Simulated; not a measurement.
Kr IX, 28 electrons, occupied as [Ar] 3d10 (the NIST ground configuration).

All-electron calculation, Dirac Kohn-Sham, PBE, spin-unpolarised, spherical densities, point nucleus. Program: a radial shooting solver on a logarithmic mesh with Libxc functionals.

Energy parts (Ry):
total: -5543.90854
kinetic: 5694.00565
electron-nucleus: -13107.16189
Hartree: 2054.76864
exchange-correlation: -185.52094

Orbitals (lengths in bohr, moments of r in powers of bohr):
orbital  occ.  eigenvalue (Ry)       <r^4>      <r>  small-component weight
1s1/2       2        -1050.634  0.00001385  0.04148                1.71e-02
2s1/2       2        -147.0734    0.002717   0.1832                3.40e-03
2p1/2       2        -133.9131    0.001858   0.1573                3.39e-03
2p3/2       4        -129.9512    0.002018   0.1612                3.31e-03
3s1/2       2        -29.27818      0.1601   0.5274                8.38e-04
3p1/2       2        -24.61371      0.1776   0.5292                7.88e-04
3p3/2       4        -24.02373      0.1908   0.5392                7.66e-04
3d3/2       4        -15.87609      0.2502   0.5391                6.55e-04
3d5/2       6        -15.77691      0.2560   0.5425                6.49e-04

The highest occupied level is 3d5/2 at -214.66 eV. The density falls to 0.001 e/bohr^3 at r = 1.80 bohr.

Cost: the run behind this took 0.09 s on one thread (processor not recorded).
